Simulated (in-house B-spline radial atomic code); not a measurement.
Orbital energies and mean radii along the 34-electron series, configuration 1s2 2s2 2p6 3s2 3p6 3d10 4s2 4p1/2(2) 4p3/2(2). The effective charge is n√(-2ε), a non-relativistic measure. Computed with an all-electron radial atomic-structure program (B-spline basis): Dirac-Hartree-Fock, jj configuration that fills j = l - 1/2 first, finite nuclei.

```csv
ion,Z,energy of 3d5/2 (Eh),mean radius of 3d5/2 (bohr),energy of 3d3/2 (Eh),mean radius of 3d3/2 (bohr),energy of 3p1/2 (Eh),mean radius of 3p1/2 (bohr),effective charge of 3d5/2
Ta39+,73,-127.5,0.18324,-129.82,0.17908,-154.77,0.19094,47.906
W40+,74,-132.94,0.18003,-135.42,0.17582,-161.39,0.18728,48.917
Re41+,75,-138.49,0.17693,-141.13,0.17268,-168.17,0.18373,49.928
Os42+,76,?,?,?,?,?,?,?
Ir43+,77,?,?,?,?,?,?,?
Pt44+,78,-155.8,0.16824,-158.99,0.16385,-189.51,0.17367,52.957
Au45+,79,-161.8,0.16552,-165.19,0.1611,-196.96,0.17051,53.966
Hg46+,80,-167.9,0.1629,-171.5,0.15842,-204.59,0.16742,54.974
Tl47+,81,-174.11,0.16035,-177.93,0.15583,-212.39,0.16442,55.983
Pb48+,82,?,?,?,?,?,?,?
Bi49+,83,-186.87,0.15549,-191.17,0.15088,-228.54,0.15864,57.998
Po50+,84,-193.42,0.15316,-197.96,0.14851,-236.89,0.15586,59.005
```

(1) Fill in the row of Os42+.

(2) Fill in the row of Ir43+.

(3) Fill in the row of Pb48+.

(4) How does the screening of 3d5/2 change?

## Answers

(1) energy of 3d5/2 (Eh): -144.15; mean radius of 3d5/2 (bohr): 0.17394; energy of 3d3/2 (Eh): -146.97; mean radius of 3d3/2 (bohr): 0.16964; energy of 3p1/2 (Eh): -175.12; mean radius of 3p1/2 (bohr): 0.18028; effective charge of 3d5/2: 50.938.

(2) energy of 3d5/2 (Eh): -149.92; mean radius of 3d5/2 (bohr): 0.17104; energy of 3d3/2 (Eh): -152.92; mean radius of 3d3/2 (bohr): 0.1667; energy of 3p1/2 (Eh): -182.23; mean radius of 3p1/2 (bohr): 0.17693; effective charge of 3d5/2: 51.948.

(3) energy of 3d5/2 (Eh): -180.44; mean radius of 3d5/2 (bohr): 0.15788; energy of 3d3/2 (Eh): -184.49; mean radius of 3d3/2 (bohr): 0.15332; energy of 3p1/2 (Eh): -220.37; mean radius of 3p1/2 (bohr): 0.16149; effective charge of 3d5/2: 56.99.

(4) Z less the effective charge goes from 25.09 at Z = 73 to 25.00 at Z = 84; as the effective charge is taken from the energy by the non-relativistic formula, relativistic binding enters this too.

Time and hardware: 12 timed runs behind this needed 0.33 to 0.64 s of wall time each (median 0.51 s), on one thread (processor not recorded).
